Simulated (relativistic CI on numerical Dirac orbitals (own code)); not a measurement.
Level scheme of Db⁵⁸⁺

Method of calculation: Dirac-Coulomb-Breit CI, KLI orbitals optimised for each configuration, model QED, unscaled Slater integrals (own radial code, finite nucleus).

Configuration list (outside the closed core [Ar] 3d10): 4s2 4p6 4d10 4f, 4s2 4p6 4d9 4f2, 4s2 4p5 4d10 4f2, 4s2 4p6 4d10 5s, 4s2 4p4 4d10 4f3, 4s2 4p6 4d10 5p, 4s 4p6 4d10 4f2, 4s2 4p6 4d9 4f 5s, 4s2 4p6 4d8 4f2 5s, 4s2 4p6 4d10 5d, 4s2 4p6 4d9 5s2, 4s2 4p6 4d9 4f 5p, 4s2 4p6 4d10 5f, 4p6 4d10 4f3, 4s2 4p6 4d9 5s 5p, 4s2 4p6 4d10 5g. Levels of other configurations are missing.

The lowest level is 4s2 4p6 4d10 4f 2F°_5/2, with 100 % of that term; Hund's rules for 4s2 4p6 4d10 4f give 2F° with J = 5/2, in agreement.

| No. | Configuration | Term | J | E (10³ cm⁻¹) | % | jj configuration (%) |
| --- | --- | --- | --- | --- | --- | --- |
| 1 | 4s2 4p6 4d10 4f | 2F° | 5/2 | 0.0 | 100 | 4f5/2 (100) |
| 2 | 4s2 4p6 4d10 4f | 2F° | 7/2 | 264.4 | 100 | 4f7/2 (100) |
| 3 | 4d9 4f2(3H) | 4F | 5/2 | 2818.8 | 35 | 4d5/2^5 4f5/2^2 (99) |
| 4 | 4d9 4f2(3H) | 4F | 3/2 | 2821.6 | 84 | 4d5/2^5 4f5/2^2 (95) |
| 5 | 4d9 4f2(3H) | 4G | 7/2 | 2853.3 | 34 | 4d5/2^5 4f5/2^2 (96) |
| 6 | 4d9 4f2(3H) | 2K | 13/2 | 2869.7 | 45 | 4d5/2^5 4f5/2^2 (100) |
| 7 | 4d9 4f2(3H) | 4H | 9/2 | 2889.9 | 31 | 4d5/2^5 4f5/2^2 (99) |
| 8 | 4d9 4f2(1D) | 2D | 5/2 | 2903.9 | 25 | 4d5/2^5 4f5/2^2 (96) |
| 9 | 4d9 4f2(3H) | 4I | 11/2 | 2907.0 | 31 | 4d5/2^5 4f5/2^2 (99) |
| 10 | 4d9 4f2(3F) | 4D | 3/2 | 2940.2 | 34 | 4d5/2^5 4f5/2^2 (95) |
| 11 | 4d9 4f2(3F) | 4G | 7/2 | 2942.0 | 31 | 4d5/2^5 4f5/2^2 (98) |
| 12 | 4d9 4f2(3F) | 4P | 1/2 | 2965.2 | 54 | 4d5/2^5 4f5/2^2 (94) |
| 13 | 4d9 4f2(3F) | 2H | 9/2 | 2973.3 | 30 | 4d5/2^5 4f5/2^2 (98) |
| 14 | 4d9 4f2(3H) | 4F | 7/2 | 3069.9 | 41 | 4d5/2^5 4f5/2 4f7/2 (99) |
| 15 | 4d9 4f2(1S) | 2D | 5/2 | 3081.7 | 30 | 4d5/2^5 4f5/2^2 (92) |
| 16 | 4d9 4f2(3H) | 4K | 15/2 | 3101.8 | 70 | 4d5/2^5 4f5/2 4f7/2 (100) |
| 17 | 4d9 4f2(3F) | 4F | 9/2 | 3102.6 | 41 | 4d5/2^5 4f5/2 4f7/2 (95) |
| 18 | 4d9 4f2(3H) | 4F | 5/2 | 3108.6 | 46 | 4d5/2^5 4f5/2 4f7/2 (96) |
| 19 | 4d9 4f2(3F) | 4H | 11/2 | 3124.8 | 51 | 4d5/2^5 4f5/2 4f7/2 (99) |
| 20 | 4d9 4f2(1I) | 2G | 7/2 | 3130.2 | 38 | 4d5/2^5 4f5/2 4f7/2 (98) |
| 21 | 4d9 4f2(3F) | 4H | 13/2 | 3137.4 | 37 | 4d5/2^5 4f5/2 4f7/2 (99) |
| 22 | 4d9 4f2(3H) | 2H | 9/2 | 3155.1 | 46 | 4d5/2^5 4f5/2 4f7/2 (99) |
| 23 | 4d9 4f2(1I) | 2L | 17/2 | 3158.8 | 71 | 4d5/2^5 4f5/2 4f7/2 (97) |
| 24 | 4d9 4f2(3F) | 4D | 5/2 | 3159.5 | 33 | 4d5/2^5 4f5/2 4f7/2 (97) |
| 25 | 4d9 4f2(3H) | 4I | 13/2 | 3164.5 | 41 | 4d5/2^5 4f5/2 4f7/2 (100) |
| 26 | 4d9 4f2(1G) | 2H | 11/2 | 3170.1 | 35 | 4d5/2^5 4f5/2 4f7/2 (99) |
| 27 | 4d9 4f2(1G) | 2D | 3/2 | 3170.9 | 57 | 4d5/2^5 4f5/2 4f7/2 (97) |
| 28 | 4d9 4f2(3H) | 4G | 9/2 | 3171.1 | 52 | 4d5/2^5 4f5/2 4f7/2 (98) |
| 29 | 4d9 4f2(3F) | 2G | 7/2 | 3173.4 | 27 | 4d5/2^5 4f5/2 4f7/2 (97) |
| 30 | 4d9 4f2(3F) | 4D | 1/2 | 3184.5 | 45 | 4d5/2^5 4f5/2 4f7/2 (99) |
| 31 | 4d9 4f2(3F) | 4P | 3/2 | 3213.2 | 43 | 4d5/2^5 4f5/2 4f7/2 (97) |
| 32 | 4d9 4f2(3F) | 4H | 11/2 | 3216.3 | 57 | 4d5/2^5 4f5/2 4f7/2 (99) |
| 33 | 4d9 4f2(3P) | 4D | 7/2 | 3234.4 | 33 | 4d5/2^5 4f5/2 4f7/2 (99) |
| 34 | 4d9 4f2(1I) | 2H | 9/2 | 3236.5 | 43 | 4d5/2^5 4f5/2 4f7/2 (97) |
| 35 | 4d9 4f2(1D) | 2D | 5/2 | 3264.3 | 35 | 4d5/2^5 4f5/2 4f7/2 (92) |
| 36 | 4d9 4f2(1I) | 2K | 15/2 | 3266.8 | 58 | 4d5/2^5 4f5/2 4f7/2 (92) |
| 37 | 4d9 4f2(3P) | 4F | 9/2 | 3275.5 | 41 | 4d5/2^5 4f5/2 4f7/2 (98) |
| 38 | 4d9 4f2(1I) | 2I | 13/2 | 3282.2 | 56 | 4d5/2^5 4f5/2 4f7/2 (92) |
| 39 | 4d9 4f2(1I) | 2H | 11/2 | 3289.7 | 51 | 4d5/2^5 4f5/2 4f7/2 (94) |
| 40 | 4d9 4f2(3P) | 4F | 7/2 | 3298.2 | 53 | 4d5/2^5 4f5/2 4f7/2 (97) |
| 41 | 4d9 4f2(3P) | 2P | 1/2 | 3304.1 | 44 | 4d5/2^5 4f5/2 4f7/2 (92) |
| 42 | 4d9 4f2(3P) | 2P | 3/2 | 3309.3 | 32 | 4d5/2^5 4f5/2 4f7/2 (98) |
| 43 | 4d9 4f2(3P) | 4P | 5/2 | 3319.3 | 39 | 4d5/2^5 4f5/2 4f7/2 (98) |
| 44 | 4d9 4f2(3H) | 4G | 5/2 | 3332.7 | 38 | 4d5/2^5 4f5/2 4f7/2 (78) |
| 45 | 4d9 4f2(3H) | 4K | 17/2 | 3365.5 | 71 | 4d5/2^5 4f7/2^2 (97) |
| 46 | 4d9 4f2(3H) | 2F | 7/2 | 3390.2 | 57 | 4d5/2^5 4f7/2^2 (97) |
| 47 | 4d9 4f2(3P) | 2D | 3/2 | 3405.4 | 34 | 4d5/2^5 4f5/2 4f7/2 (71) |
| 48 | 4d9 4f2(3F) | 4H | 13/2 | 3406.0 | 54 | 4d5/2^5 4f7/2^2 (96) |
| 49 | 4d9 4f2(1I) | 2G | 7/2 | 3409.5 | 53 | 4d5/2^5 4f5/2 4f7/2 (75) |
| 50 | 4d9 4f2(1G) | 2H | 11/2 | 3414.9 | 49 | 4d5/2^5 4f7/2^2 (98) |
| 51 | 4d9 4f2(1G) | 2G | 9/2 | 3436.1 | 52 | 4d5/2^5 4f7/2^2 (98) |
| 52 | 4d9 4f2(3H) | 4I | 15/2 | 3442.0 | 50 | 4d5/2^5 4f7/2^2 (92) |
| 53 | 4d9 4f2(3H) | 2H | 11/2 | 3451.6 | 46 | 4d5/2^5 4f7/2^2 (94) |
| 54 | 4d9 4f2(3F) | 2P | 3/2 | 3455.1 | 44 | 4d5/2^5 4f7/2^2 (94) |
| 55 | 4d9 4f2(3F) | 2D | 5/2 | 3461.7 | 47 | 4d5/2^5 4f7/2^2 (97) |
| 56 | 4d9 4f2(3H) | 4H | 13/2 | 3521.6 | 45 | 4d5/2^5 4f7/2^2 (95) |
| 57 | 4d9 4f2(1D) | 2F | 7/2 | 3535.8 | 50 | 4d5/2^5 4f7/2^2 (97) |
| 58 | 4d9 4f2(1D) | 2G | 9/2 | 3540.3 | 44 | 4d5/2^5 4f7/2^2 (98) |
| 59 | 4d9 4f2(3P) | 2P | 1/2 | 3570.6 | 55 | 4d5/2^5 4f7/2^2 (97) |
| 60 | 4d9 4f2(1D) | 2P | 3/2 | 3583.4 | 41 | 4d5/2^5 4f7/2^2 (97) |
| 61 | 4d9 4f2(1I) | 2H | 9/2 | 3589.6 | 32 | 4d5/2^5 4f7/2^2 (84) |
| 62 | 4d9 4f2(3H) | 4F | 7/2 | 3623.7 | 25 | 4d5/2^5 4f7/2^2 (73) |
| 63 | 4d9 4f2(3P) | 4P | 5/2 | 3649.6 | 30 | 4d5/2^5 4f7/2^2 (83) |
| 64 | 4d9 4f2(1S) | 2D | 5/2 | 3673.1 | 64 | 4d5/2^5 4f7/2^2 (91) |
| 65 | 4d9 4f2(3H) | 4K | 11/2 | 3707.0 | 64 | 4d3/2^3 4d5/2^6 4f5/2^2 (99) |
| 66 | 4d9 4f2(1D) | 2F | 5/2 | 3754.8 | 49 | 4d3/2^3 4d5/2^6 4f5/2^2 (98) |
| 67 | 4d9 4f2(3H) | 4I | 9/2 | 3771.9 | 47 | 4d3/2^3 4d5/2^6 4f5/2^2 (99) |
| 68 | 4d9 4f2(3F) | 4H | 7/2 | 3809.0 | 51 | 4d3/2^3 4d5/2^6 4f5/2^2 (94) |
| 69 | 4d9 4f2(3F) | 2P | 1/2 | 3825.7 | 58 | 4d3/2^3 4d5/2^6 4f5/2^2 (95) |
| 70 | 4d9 4f2(1S) | 2D | 3/2 | 3955.3 | 42 | 4d3/2^3 4d5/2^6 4f5/2^2 (78) |

Energies count from the lowest computed level; ° marks odd parity. Percentages are summed over parent terms; the parents shown are those of the largest component, closed shells are left out there. Filled j subshells are mostly left out of the jj labels.

The mean weight of the leading LS term, summed over parents, in these 70 levels is 47 %, and that of the leading jj configuration (from the same eigenvectors) 95 %, so jj coupling describes them better and the LS labels are nominal.

At this charge energies of transitions that change n are usually good to better than 1 %, and those within a shell (Δn = 0) to a few per cent.

LS names give the leading component of a level, which can be under half, so a name can repeat, a term be missing and a line seem to break the LS rules.

The run behind this took 1.3 s (wall time) on one thread (processor not recorded).
